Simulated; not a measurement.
Species: the thorium ion Th3+. Configuration: [Rn] 6f1 (not the ground configuration). All-electron calculation, scalar-relativistic Kohn-Sham, LDA (Slater exchange, Perdew-Wang correlation), spin-polarised, spherical densities, finite nucleus; open shells are filled with parallel spins first (spin-orbit coupling, left out, can overturn this in heavy ions); Fermi nuclear charge, rms radius 5.7848 fm. Program: a radial shooting solver on a logarithmic mesh with Libxc functionals.

Normalised radial functions P(r) = r R(r), r in bohr:

r         6s down  6p down  6f down
0.001246   0.0716   0.0029   0.0000
0.00203    0.0946   0.0063   0.0000
0.003308   0.1170   0.0136   0.0000
0.005388   0.1281   0.0287   0.0000
0.008778   0.1070   0.0574   0.0000
0.01419    0.0298   0.1032   0.0001
0.02311   -0.1044   0.1548   0.0006
0.03765   -0.1930   0.1515   0.0031
0.06133   -0.0420  -0.0005   0.0133
0.09991    0.2534  -0.2160   0.0444
0.1615     0.0490  -0.0694   0.1019
0.263     -0.3789   0.3183   0.1318
0.4285     0.2648  -0.0919   0.0229
0.698      0.3544  -0.4454  -0.1839
1.137     -0.8141   0.4652  -0.2395
1.838     -0.7721   0.8620  -0.0061
2.994     -0.1466   0.3049   0.3799
4.877     -0.0043   0.0218   0.5009
7.945     0.0000   0.0002   0.1931
12.94     0.0000   0.0000   0.0116

6s down: eigenvalue -72.306 eV, 5 radial nodes at r = 0.0160, 0.0655, 0.168, 0.372, 0.814 bohr, <r> = 1.52 bohr, 90 % of the charge inside 2.14 bohr. 6p down: eigenvalue -48.992 eV, 4 radial nodes at r = 0.0613, 0.174, 0.404, 0.923 bohr, <r> = 1.81 bohr, 90 % of the charge inside 2.58 bohr. 6f down (empty): eigenvalue -10.749 eV, 2 radial nodes at r = 0.454, 1.85 bohr, <r> = 4.76 bohr, 90 % of the charge inside 6.90 bohr.

The calculation behind this needed 0.33 s (wall time) on one thread (processor not recorded).
